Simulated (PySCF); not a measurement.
Start geometry of `CC[AsH][SiH2]N` from GFN2-xTB (Å):
```
atom  x, y, z in Å
C1    -2.0012   -0.6393    0.0753
C2    -1.6409    0.7979   -0.2722
As3    0.0147    1.0202   -1.3490
Si4    1.4448   -0.2036    0.0206
N5     3.0260    0.1829   -0.5564
H6    -2.9519   -0.6839    0.6074
H7    -1.2368   -1.0909    0.7057
H8    -2.0920   -1.2393   -0.8304
H9    -1.5165    1.3830    0.6453
H10   -2.4690    1.2564   -0.8240
H11   -0.2672   -0.1553   -2.2486
H12    1.2252    0.1371    1.4493
H13    1.4086   -1.6719   -0.0481
H14    3.2280    1.1385   -0.8060
H15    3.8238   -0.2238   -0.0963
```

Question: What comes out of this run: PBE0-D3(BJ)/def2-SVP geometry optimisation, gas phase in PySCF?

Answer: 
```
atom  x, y, z in Å
C1    -1.976   -0.870    0.021
C2    -1.646    0.571   -0.327
As3    0.035    0.902   -1.330
Si4    1.486   -0.355    0.050
N5     3.090    0.036   -0.469
H6    -2.950   -0.942    0.533
H7    -1.222   -1.312    0.691
H8    -2.025   -1.501   -0.880
H9    -1.568    1.191    0.581
H10   -2.445    1.020   -0.938
H11   -0.147   -0.227   -2.341
H12    1.121    0.021    1.464
H13    1.347   -1.841   -0.044
H14    3.346    1.005   -0.621
H15    3.883   -0.506   -0.145
```

The energy falls by 8.8 kJ/mol over 8 energy and gradient evaluations, the largest force component goes from 0.0125 to 2.5e-04 Eh/bohr, and the atoms move by 0.088 Å rms after alignment. The bond that changes most is As3–Si4 (ends: arsenic bonded to C, Si and H; SiH2 silicon), which lengthens by 0.036 Å. Bonds longer at the end by more than 0.005 Å: 11 of 14; shorter: 0. Among the angles that change most is As3–Si4–H12, from 110.8° to 105.4°. Among the dihedrals that turn most is H12–Si4–N5–H15, from 58° to 75°. Rotational constants go from 3775, 1555, 1175 to 3686, 1526, 1147 MHz. The orientation of the end geometry is arbitrary; only internal coordinates are fixed.

The run used 142 basis functions and 49 SCF cycles in all. On one thread, x86-64 server, shared host, this took 60 s of wall time.

No frequency check. One conformer, not necessarily the lowest.
